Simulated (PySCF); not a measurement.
The aim was a calculation of tert-butanol (C₄H₁₀O), singlet, at a GFN2-xTB geometry with PBE0/6-31G, IEF-PCM(water) (PySCF).

PySCF was given this input:
```python
from pyscf import gto, scf, dft, solvent

mol = gto.M(
    atom='''
C    -0.077793   -1.375633   -0.642120
C    -0.008680    0.001837    0.028480
C    -0.519689    1.079853   -0.935188
C     1.423994    0.311345    0.461486
O    -0.785774    0.003902    1.217508
H     0.567368   -1.404962   -1.515727
H     0.242739   -2.143891    0.057587
H    -1.096848   -1.597489   -0.956432
H    -0.511908    2.049462   -0.442899
H     0.111315    1.129190   -1.818184
H    -1.539071    0.859813   -1.249717
H     2.086755    0.327957   -0.398663
H     1.764981   -0.444661    1.163260
H     1.455092    1.277300    0.957740
H    -1.701218   -0.188353    0.987015
''',
    basis='6-31g',
    charge=0,
    spin=0,
    verbose=4,
)

mf = dft.RKS(mol)
mf.xc = 'pbe0'
mf = mf.PCM()
mf.with_solvent.method = 'IEFPCM-SMD'
mf.with_solvent.eps = 78.3553
mf.kernel()
```

The log (banner, timings and long lists left out):

```
DIIS = <class 'pyscf.scf.diis.CDIIS'>
diis_start_cycle = 1
diis_space = 8
diis_damp = 0
SCF conv_tol = 1e-09
SCF conv_tol_grad = None
SCF max_cycles = 50
direct_scf = True
direct_scf_tol = 1e-13
XC library pyscf.dft.libxc version 7.1.2
    S. Lehtola, C. Steigemann, M. J. T. Oliveira, and M. A. L. Marques,  SoftwareX 7, 1–5 (2018)
XC functionals = pbe0
    C. Adamo and V. Barone,  J. Chem. Phys. 110, 6158 (1999)
    M. Ernzerhof and G. E. Scuseria,  J. Chem. Phys. 110, 5029 (1999)
radial grids:
    Treutler-Ahlrichs [JCP 102, 346 (1995); DOI:10.1063/1.469408] (M4) radial grids

becke partition: Becke, JCP 88, 2547 (1988); DOI:10.1063/1.454033
pruning grids: <function nwchem_prune>
grids dens level: 3
symmetrized grids: False
atomic radii adjust function: <function treutler_atomic_radii_adjust>
small_rho_cutoff = 0
******** <class 'pyscf.solvent.pcm.PCM'> (In testing) ********

WARN: PCM is an experimental feature. It is still in testing.
Features and APIs may be changed in the future.

lebedev_order = 29 (302 grids per sphere)
eps = 78.3553
frozen = False
Set gradient conv threshold to 3.16228e-05
Initial guess from minao.
tot grids = 168640
Traceback (most recent call last):
  File "input.py", line 32, in <module>
  File "<string>", line 2, in kernel
  File "site-packages/pyscf/scf/hf.py", line 2099, in scf
  File "site-packages/pyscf/scf/hf.py", line 132, in kernel
  File "site-packages/pyscf/solvent/_attach_solvent.py", line 88, in get_veff
  File "site-packages/pyscf/solvent/ddcosmo.py", line 764, in kernel
  File "site-packages/pyscf/solvent/pcm.py", line 470, in _get_vind
  File "site-packages/pyscf/solvent/pcm.py", line 445, in build
RuntimeError: Unknown implicit solvent model: IEFPCM-SMD
```

Q: Find the mistake and give the fix.

A: The model's name is misspelt. The program stops before any SCF cycle: `RuntimeError: Unknown implicit solvent model: IEFPCM-SMD`. Mend: 'IEF-PCM'.
```diff
 mf = mf.PCM()
-mf.with_solvent.method = 'IEFPCM-SMD'
+mf.with_solvent.method = 'IEF-PCM'
 mf.with_solvent.eps = 78.3553
```
The mended run converges to -233.33596 Eh.
